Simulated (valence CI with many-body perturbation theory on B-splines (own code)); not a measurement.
## E1 line list for Rf⁺

Calculated by configuration interaction combined with many-body perturbation theory (CI+MBPT): three valence electrons over a frozen Dirac-Fock core [Rn] 5f14, radial functions for each j: 7 s, 7 p, 8 d, 6 f, 4 g, 1 h, with the one-electron correlation potential Σ1, the two-electron term Σ2, the three-electron term Σ3, Breit, model QED; selected CI, second order for the rest, scaled by the run's own slope (own B-spline code, finite nucleus).

For open d shells near neutrality this method errs by about 400 cm⁻¹ on average, and by 1,000 to 3,000 in the worst levels.

Lines 51 to 100 of 590 in falling wavelength, among levels below 89698 cm⁻¹, chosen from the strongest by gf and those to the six lowest levels. Wavelengths and rates use the calculated energies, so an error of 400 cm⁻¹ moves a line at 567.5 nm by 2.3 % and its rate by three times that or more. Electric multipoles are in the length gauge, E1 and E2 with the static RPA response of the core. Weak lines are less certain than strong ones. Lines between different terms over intervals too small for the method are left out, as are lines whose strength nearly cancels. Where a level lies close to another of its J and parity, the split of strength between their lines is uncertain. The highest levels of a list are the least certain.

Names give the largest LS component (configuration and term), which can be under half, so a name can repeat, a term be missing and a line seem to break the LS rules; names also repeat where a configuration has a term twice. Letters in brackets count levels of one name in rising energy.

```tsv
λ vac (nm)	Upper	Lower	A (s⁻¹)	S (a.u.) with core polarisation	S without
567.5	7s2 7p 2P°_3/2 [a]	6d2 7s 4F_5/2	4.92e+06	1.77e+00	2.35e+00
564.6	6f 7s2 2F°_7/2	6d3 2D_5/2 [b]	5.00e+06	3.55e+00	3.68e+00
552.9	6d 7s 7p 4F°_5/2	6d2 7s 4F_3/2	1.82e+06	9.09e-01	1.19e+00
552.7	6d2 7p 2F°_5/2 [a]	6d3 2D_3/2 [a]	5.43e+06	2.72e+00	3.14e+00
530.4	6d 7s 7p 2P°_3/2	6d2 7s 2S_1/2	7.64e+06	2.25e+00	2.51e+00
528.3	6d2 7p 2F°_5/2 [c]	6d3 2D_5/2 [b]	1.67e+07	7.29e+00	7.94e+00
522.6	7s2 7d 2D_3/2	6d 7s 7p 2F°_5/2 [b]	1.75e+07	4.92e+00	5.35e+00
521.4	6d 7s 8s 2D_5/2 [a]	6d 7s 7p 2P°_3/2	1.07e+07	4.50e+00	4.41e+00
520.4	7s2 7p 2P°_1/2	6d 7s2 2D_3/2	1.24e+07	1.73e+00	2.35e+00
517.1	6d2 7p 2D°_3/2 [a]	6d3 2D_3/2 [a]	2.42e+07	6.61e+00	7.91e+00
511.2	6d2 7p 2D°_5/2 [c]	6d3 2P_3/2	9.55e+06	3.78e+00	4.08e+00
510.5	6d2 7p 2D°_5/2 [b]	6d3 2D_5/2 [a]	1.12e+07	4.42e+00	4.94e+00
509.7	7s2 7p 2P°_3/2 [a]	6d2 7s 4F_3/2	1.59e+06	4.17e-01	5.49e-01
509.1	6d2 7p 2G°_9/2 [a]	6d3 2G_9/2	7.08e+06	4.61e+00	5.30e+00
508.2	6d2 7p 2F°_5/2 [c]	6d3 2D_3/2 [b]	5.55e+06	2.16e+00	2.32e+00
506.6	6d2 7p 2G°_7/2 [a]	6d3 2G_7/2	8.68e+06	4.45e+00	5.33e+00
506.5	6d 7s 7p 4P°_5/2 [a]	6d2 7s 4F_7/2	5.95e+06	2.29e+00	3.02e+00
506.1	7s2 7d 2D_3/2	6d 7s 7p 4P°_5/2 [b]	8.47e+06	2.17e+00	2.31e+00
504.8	6d2 8s 4F_3/2	6d2 7p 4D°_5/2	9.96e+06	2.53e+00	2.51e+00
504.2	6d2 7p 2P°_3/2	6d3 2F_5/2	1.30e+07	3.28e+00	3.72e+00
500.8	6d2 8s 4F_3/2	6d2 7p 4D°_1/2 [c]	2.89e+07	7.17e+00	7.29e+00
489.3	6d2 7p 4D°_7/2 [a]	6d3 4F_9/2	2.41e+07	1.12e+01	1.33e+01
483.3	6d2 7p 4P°_5/2	6d3 2D_5/2 [a]	6.75e+06	2.26e+00	2.48e+00
482.1	6d2 7p 4F°_9/2	6d3 2H_9/2	1.85e+07	1.03e+01	1.26e+01
482.0	6d2 7p 4F°_3/2	6d3 4F_3/2	1.56e+07	3.45e+00	4.12e+00
481.2	6d2 8s 4F_3/2	6d2 7p 4D°_3/2 [b]	3.43e+07	7.54e+00	7.33e+00
477.2	6d 7s 7p 2D°_5/2	6d3 4F_5/2	6.54e+06	2.10e+00	2.47e+00
476.8	6d2 7p 2D°_3/2 [b]	6d3 2F_5/2	4.69e+07	1.00e+01	1.13e+01
475.2	6d 7s 8s 2D_5/2 [b]	6d 7s 7p 2D°_5/2	2.06e+07	6.54e+00	6.62e+00
473.9	6d2 7p 4G°_5/2	6d2 7s 2G_7/2	1.49e+07	4.70e+00	5.83e+00
470.8	6d 7s 7p 4F°_7/2	6d2 7s 4F_7/2	1.57e+07	6.48e+00	8.35e+00
469.8	6d2 7p 4F°_7/2	6d3 4F_7/2	2.08e+07	8.51e+00	1.01e+01
469.4	6d2 7p 4S°_3/2	6d3 4P_3/2	2.07e+07	4.23e+00	5.16e+00
466.4	6d2 7p 4G°_9/2 [b]	6d3 4F_9/2	4.37e+06	2.19e+00	2.59e+00
465.2	6d2 7p 4D°_3/2 [a]	6d3 4F_5/2	1.26e+07	2.50e+00	3.25e+00
462.5	6d2 7p 2D°_5/2 [c]	6d3 2F_7/2	4.51e+07	1.32e+01	1.51e+01
461.5	6d 7s 7p 4P°_5/2 [b]	6d2 7s 2D_5/2	1.02e+07	2.98e+00	3.43e+00
457.3	6d 7p2 4F_5/2	6d2 7p 4F°_7/2	7.01e+06	1.99e+00	2.18e+00
455.5	6d 7s 8s 2D_3/2	6d 7s 7p 2F°_5/2 [b]	2.74e+07	5.11e+00	4.98e+00
453.6	6d2 7p 4F°_5/2	6d3 4F_5/2	2.28e+07	6.29e+00	7.56e+00
452.8	6d2 7p 2G°_7/2 [b]	6d3 2H_9/2	4.68e+07	1.71e+01	2.03e+01
451.8	6d 7s 8s 2D_3/2	6d 7s 7p 2P°_1/2 [a]	2.67e+07	4.85e+00	4.78e+00
450.9	6d2 7p 4D°_1/2 [a]	6d3 4F_3/2	2.54e+07	2.30e+00	2.89e+00
449.8	6d2 7p 2P°_3/2	6d3 2D_5/2 [a]	2.98e+07	5.35e+00	6.20e+00
444.7	6d 7s 7d 2D_3/2	6d2 7p 4F°_3/2	1.23e+07	2.13e+00	2.40e+00
442.4	6d2 7p 2G°_9/2 [b]	6d3 2G_9/2	1.89e+07	8.07e+00	9.39e+00
439.9	6d2 7p 2F°_5/2 [b]	6d3 2G_7/2	6.05e+07	1.52e+01	1.84e+01
437.2	6d2 7p 2G°_9/2 [a]	6d3 2H_11/2	9.04e+07	3.73e+01	4.35e+01
435.5	6d 7s 7p 4D°_1/2	6d2 7s 4F_3/2	5.57e+07	4.54e+00	5.80e+00
433.3	6d 7s 8s 4D_7/2	6d 7s 7p 2F°_7/2 [a]	2.28e+07	7.33e+00	7.39e+00
```

The calculation behind this took 2.4 min of wall time on one thread of Intel Xeon at 2.3 GHz. The host was shared with other jobs, which can slow a run.
